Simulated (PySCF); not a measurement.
# Cu(IH)Me: computed shieldings and shifts

Cu(IH)Me, C4H7CuN2, point group C1.

Bonds: Cu1-C2 1.920 Å, Cu1-C11 1.926 Å, C2-N3 1.353 Å, C2-N6 1.353 Å, N3-C4 1.378 Å, C4-C5 1.359 Å, C5-N6 1.378 Å. N3 carries H7; C4 carries H8; C5 carries H9; N6 carries H10; C11 carries H12, H13, H14.

GIAO calculations in PySCF 2.14.0 with density-fitted response routines on the PBE0-D3(BJ)/def2-SVP structure: isolated species, non-relativistic, equivalent atoms averaged; basis pcSseg-1 (pcSseg-2 on Cu).

Problem. Give the isotropic shieldings (ppm) with B3LYP, PBE, PBE0.

Solution. 
```json
{"atoms": "Cu1", "environment": "Cu bonded to 2 C", "B3LYP": "763", "PBE": "523", "PBE0": "817"}
{"atoms": "N3/N6", "environment": "nitrogen bonded to 2 C, H", "B3LYP": "60.6", "PBE": "65.1", "PBE0": "65.7"}
{"atoms": "C2", "environment": "carbon bonded to Cu, 2 N", "B3LYP": "-6.7", "PBE": "8.1", "PBE0": "0.6"}
{"atoms": "C4/C5", "environment": "carbon bonded to C, N, H", "B3LYP": "59.5", "PBE": "64.1", "PBE0": "64.9"}
{"atoms": "C11", "environment": "carbon bonded to Cu, 3 H", "B3LYP": "199.6", "PBE": "197.7", "PBE0": "204.9"}
{"atoms": "H7/H10", "environment": "hydrogen on a nitrogen bonded to 2 C", "B3LYP": "23.08", "PBE": "23.08", "PBE0": "22.85"}
{"atoms": "H8/H9", "environment": "hydrogen on a carbon bonded to C, N", "B3LYP": "24.64", "PBE": "24.57", "PBE0": "24.41"}
{"atoms": "H12/H13/H14", "environment": "hydrogen on a carbon bonded to Cu", "B3LYP": "32.42", "PBE": "32.11", "PBE0": "32.35"}
{"atoms": "HOMO–LUMO gap (eV)", "environment": "–", "B3LYP": "4.59", "PBE": "2.99", "PBE0": "4.97"}
```

Problem. And the chemical shifts, against references computed in the same way?

Solution. 
```csv
atoms,"nucleus, reference",B3LYP,PBE,PBE0
N3/N6,"15N, NH3",203.0,200.0,199.9
C2,"13C, TMS",186.0,171.9,183.8
C4/C5,"13C, TMS",119.7,115.9,119.5
C11,"13C, TMS",-20.4,-17.6,-20.5
H7/H10,"1H, TMS",8.30,8.12,8.42
H8/H9,"1H, TMS",6.74,6.62,6.86
H12/H13/H14,"1H, TMS",-1.04,-0.91,-1.08
```

Problem. Which part of the shielding of Cu1 depends on the functional?

Solution. Diamagnetic: B3LYP 2405, PBE 2405, PBE0 2406 ppm; paramagnetic: B3LYP -1642, PBE -1882, PBE0 -1589 ppm. The diamagnetic part, set mainly by inner electrons, hardly moves; the paramagnetic part goes with low-lying magnetically allowed excitations and carries the spread.

Problem. What couplings does PBE/pcJ-1 (pcSseg-1 on Cu) (spin–dipole term only in couplings to heteroatoms) give?

Solution. 1J(C4,H8) = 188.6, 1J(C11,H12) = 113.5, 1J(N3,H7) = -98.8, 1J(C4,C5) = 77.4, 1J(N3,C4) = -7.6, 2J(C2,C11) = 24.5, 2J(C2,H7) = 14.1, 2J(C4,H9) = 13.0, 2J(H12,H13) = -11.8, 2J(C4,H7) = 7.4, 2J(N3,C5) = -5.1, 2J(N3,H8) = -3.6, 2J(C2,C4) = -2.6, 3J(N3,H10) = -7.6 Hz (averaged over equivalent pairs; isotopes 13C, 1H, 15N).

Experimental scales use liquid or dissolved standards, which lie at an offset from isolated NH3 (liquid NH3: subtract about 20 ppm). Unscaled 15N shifts of sp2 nitrogen come out 20 to 40 ppm too high even then.

Wall-clock times with 14 atoms in the input: B3LYP/pcSseg-1 Cu:pcSseg-2 NMR shielding, 36 s; PBE0/pcSseg-1 Cu:pcSseg-2 NMR shielding, 51 s; PBE/pcSseg-1 Cu:pcSseg-2 NMR shielding, 54 s; PBE/pcJ-1 Cu:pcSseg-1 indirect spin-spin coupling, 67 s. They ran on one thread of Arm Neoverse V1. Each time covers all that its run computed. The hosts were shared with other jobs.
